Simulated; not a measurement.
Question: These are the eigenvalues of the occupied orbitals of an atom or ion with whole-number occupations (eV). Method: non-relativistic Kohn-Sham, LDA (Slater exchange, Perdew-Wang correlation), spin-unpolarised, spherical densities, point nucleus; computed with a radial shooting solver on a logarithmic mesh with Libxc functionals.

1s: -117477.4
2s: -21140.29
2p: -20526.08
3s: -5864.125
3p: -5558.233
3d: -4985.037
4s: -1927.149
4p: -1782.016
4d: -1510.120
4f: -1131.273
5s: -807.9889
5p: -745.9992
5d: -633.7923

Which element is it, and in what charge state? The configuration may be excited.

Answer: Z = 99, einsteinium, charge +23: Es23+ in [Xe] 4f14 5d8. The list shows which subshells hold electrons but not how many an open one holds; the 1s level, -4317.2 hartree, gives Z - s = 92.9 by -(Z - s)^2/2, which with screening narrows Z to a few neighbours, and the depths of the outer levels then fix element, charge and occupations together.

Time and hardware: the run behind this took 0.11 s (wall time) on one thread (processor not recorded).
